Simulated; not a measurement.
Reaction (cleavage of the Si–Si bond): `NC#C[SiH2][SiH3]` + `BNCC` → `BN([SiH3])CC` + `NC#C[SiH3]`

Calculated with an electronic-structure code (gas phase, PBE0-D4/def2-TZVP geometries, no zero-point term in ΔE). CBS: MP2 limit from def2 TZ/QZ plus the TZ coupled-cluster correction, frozen cores. Functionals use def2-TZVPP. B3LYP here is the variant with VWN-RPA as its local correlation; programs differ in this. One conformer a species, not always the lowest.

CCSD(T)/CBS gives -32.6 kJ/mol.

Another level gave -22.0 kJ/mol. Which?
A. RPA@PBE/def2-TZVPP
B. B3LYP/def2-TZVPP
C. SCS-MP2/def2-TZVPP
D. PBE-QIDH/def2-TZVPP

B. B3LYP -22.0, SCS-MP2/def2-TZVPP -42.6, RPA@PBE/def2-TZVPP -36.3, PBE-QIDH -26.5 kJ/mol.

What do rigid-rotor, harmonic-oscillator terms from PBE0-D4/def2-TZVP frequencies (298.15 K, 1 bar) make of the CCSD(T)/CBS value? (Best estimate.)

The calculation gave: ΔZPE = -6.5 kJ/mol, ΔH = -39.6 kJ/mol, ΔS = 3 J/(mol·K), ΔG = -40.4 kJ/mol. Modes under 50 cm⁻¹ make the entropy rough.

Largest T1 diagnostic among the species: 0.013.

At CCSD(T), def2-SVP lies +5.0 kJ/mol from the extrapolated value and def2-TZVPP −0.6 kJ/mol. The D4 term adds −6.3 kJ/mol with B3LYP and −3.3 kJ/mol with PBE0; it sums over pairs of atoms, weighted by their polarisabilities, and B3LYP, whose exchange is more repulsive, gets the larger term. From PBE to PBE0 (25 % exact exchange), in def2-TZVPP and without D4, ΔE moves by −6.3 kJ/mol.

CCSD(T)/CBS has its own doubt, a few kJ/mol and more with outer-core shells, so smaller differences from it don't rank the levels.

Wall-clock times of runs on species here (9 to 15 atoms): PBE0-D4/def2-TZVPP single point (4 runs), 2.8 to 7 s each; CCSD(T)/def2-SVP single point (4 runs), 2.8 to 15 s each; CCSD(T)/def2-TZVPP single point (4 runs), 71 s to 24 min each; PBE0-D4/def2-TZVP vibrational analysis (4 runs), 2 to 7.2 min each. They ran on 2 to 4 threads of Arm Neoverse N1 or Arm Neoverse V1 (where recorded). Some hosts were shared, so the times are rough. The program was a development build.
